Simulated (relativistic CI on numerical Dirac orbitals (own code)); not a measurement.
Electric-dipole lines of Fl XXXVII

These numbers are calculated, not measured: Dirac-Coulomb-Breit CI, KLI orbitals optimised for each configuration, QED by a radiative potential, unscaled Slater integrals (own radial code, finite nucleus).

CI space (outside the closed core [Kr] 4d10 4f14): 5s2.5p6.5d10, 5s2.5p6.5d9.5f, 5s2.5p6.5d9.6s, 5s2.5p6.5d9.5g, 5s2.5p5.5d10.5f, 5s2.5p6.5d9.6p, 5s2.5p5.5d10.5g, 5s.5p6.5d10.5f, 5s2.5p6.5d9.6d, 5s2.5p5.5d10.6s, 5s.5p6.5d10.5g, 5s2.5p6.5d9.6f, 5s2.5p6.5d9.7s, 5s2.5p5.5d10.6p, 5s2.5p6.5d9.7p, 5s2.5p6.5d9.6g, 5p6.5d10.5f2, 5p6.5d9.5f3, 5p6.5d9.5f2.6s, 5p6.5d9.5f2.5g, 5p5.5d10.5f3, 5p6.5d9.5f2.6p, 5p5.5d10.5f2.5g. Double excitations out of closed p, d and f shells are left out; levels of such configurations are missing from the list, as are those of other unlisted configurations, and high levels can miss mixing partners. These lack a partner that the ground configuration has and come out too high: 5s2.5p6.5d9.6d, 5s2.5p5.5d10.6s, 5s2.5p6.5d9.6f, 5s2.5p6.5d9.7s, 5s2.5p5.5d10.6p.

```csv
λ vac (nm),Lower,Upper,A (s⁻¹),gf,Branching (%)
2.5584,5s2.5p6.5d10 1S_0 [1],5s2.5p5.5d10.6s 1P°_1 [59],5.08e+12,1.50e+00,67.7
2.7151,5s2.5p6.5d9.5f 3H°_5 [20],5s2.5p5.5d10.5f 3G_4 [135],7.31e+12,7.27e+00,58.5
2.7155,5s2.5p6.5d9.5f 3H°_4 [14],5s2.5p5.5d10.5f 3G_3 [128],7.64e+12,5.91e+00,60.9
3.5158,5s2.5p6.5d10 1S_0 [1],5s2.5p6.5d9.6p 3D°_1 [29],3.52e+12,1.96e+00,98.9
4.2779,5s2.5p6.5d10 1S_0 [1],5s2.5p6.5d9.5f 1P°_1 [23],1.20e+13,9.90e+00,100.0
5.0286,5s2.5p6.5d9.5f 3P°_1 [3],5s2.5p6.5d9.5g 3D_1 [47],1.95e+12,2.21e+00,46.6
5.1063,5s2.5p6.5d9.5f 3D°_2 [5],5s2.5p6.5d9.5g 3G_3 [48],1.06e+12,2.90e+00,32.9
5.1562,5s2.5p6.5d9.5f 3F°_3 [6],5s2.5p6.5d9.5g 3G_3 [48],1.26e+12,3.51e+00,39.1
5.1740,5s2.5p6.5d9.5f 3F°_3 [6],5s2.5p6.5d9.5g 3G_4 [46],9.75e+11,3.52e+00,42.0
5.1786,5s2.5p6.5d9.5f 1D°_2 [9],5s2.5p5.5d10.5f 3D_3 [56],1.51e+12,4.24e+00,42.0
5.2243,5s2.5p6.5d9.5f 3H°_6 [8],5s2.5p6.5d9.5g 3G_5 [51],7.78e+11,3.50e+00,30.0
5.2427,5s2.5p6.5d9.5f 3G°_4 [7],5s2.5p6.5d9.5g 1H_5 [43],1.26e+12,5.70e+00,73.8
5.2460,5s2.5p6.5d9.5f 3H°_4 [14],5s2.5p6.5d9.5g 3I_5 [60],1.63e+12,7.39e+00,97.0
5.2562,5s2.5p6.5d9.5f 3H°_5 [4],5s2.5p6.5d9.5g 3I_6 [40],1.59e+12,8.57e+00,96.8
5.2583,5s2.5p6.5d9.5f 3F°_4 [10],5s2.5p5.5d10.5f 3F_4 [55],1.13e+12,4.23e+00,35.5
5.2943,5s2.5p6.5d9.5f 3G°_5 [11],5s2.5p5.5d10.5f 3F_4 [55],8.90e+11,3.37e+00,27.9
5.3079,5s2.5p6.5d9.5f 3D°_3 [12],5s2.5p5.5d10.5f 3D_3 [56],1.24e+12,3.66e+00,34.5
5.3167,5s2.5p6.5d9.5f 3D°_3 [12],5s2.5p5.5d10.5f 3F_4 [55],1.01e+12,3.84e+00,31.5
5.3217,5s2.5p6.5d9.5f 3F°_4 [10],5s2.5p6.5d9.5g 3G_5 [51],1.02e+12,4.78e+00,39.5
5.3857,5s2.5p6.5d9.6s 3D_3 [15],5s2.5p5.5d10.6s 3P°_2 [58],2.07e+12,4.51e+00,84.8
5.4013,5s2.5p6.5d9.5g 3I_7 [41],5s2.5p5.5d10.5g 3H°_6 [121],1.58e+12,8.97e+00,43.5
5.4443,5s2.5p6.5d9.5f 3G°_4 [22],5s2.5p6.5d9.5g 3H_5 [66],1.47e+12,7.19e+00,88.4
5.4518,5s2.5p6.5d9.5f 3H°_6 [8],5s2.5p6.5d9.5g 3I_7 [41],1.49e+12,9.95e+00,100.0
5.4620,5s2.5p6.5d9.5f 3G°_5 [11],5s2.5p6.5d9.5g 3H_6 [44],1.38e+12,8.00e+00,88.4
5.4643,5s2.5p6.5d9.5f 3H°_5 [20],5s2.5p6.5d9.5g 3I_6 [62],1.52e+12,8.85e+00,99.9
5.4717,5s2.5p6.5d9.5f 3H°_5 [4],5s2.5p5.5d10.5f 3G_4 [37],1.08e+12,4.34e+00,84.1
5.5513,5s2.5p6.5d9.5f 3H°_6 [8],5s2.5p5.5d10.5f 3G_5 [39],7.18e+11,3.65e+00,69.0
6.4700,5s2.5p6.5d9.6p 3F°_3 [27],5s2.5p6.5d9.6d 3G_4 [69],1.31e+12,7.38e+00,59.3
7.5345,5s2.5p6.5d9.6s 3D_3 [15],5s2.5p6.5d9.6p 3F°_4 [30],7.84e+11,6.00e+00,100.0
12.245,5s2.5p6.5d9.6p 3F°_4 [30],5s2.5p6.5d9.6d 3G_5 [73],3.21e+11,7.93e+00,28.8
```

Terms are leading LS components. Brackets give the number of a level in order of energy, since labels repeat. The list gives strong lines, with weight on those to low levels, without lines whose two gauges differ by over a factor of 2.5, among the lowest 177 of 4108 levels, so that lines to higher ones, which can be the strongest, are missing. Levels whose partners in the same complex of configurations lie outside the list can be far off, and so can their lines. Rates are taken at the computed energies, electric ones in the length gauge.

At this charge energies of transitions that change n are usually good to better than 1 %, and those within a shell (Δn = 0) to a few per cent.

LS names give the leading component of a level, which can be under half, so a name can repeat, a term be missing and a line seem to break the LS rules.

The run behind this took 4.5 s of wall time on one thread of Arm Neoverse V2. The host was shared with other jobs, which can slow a run.
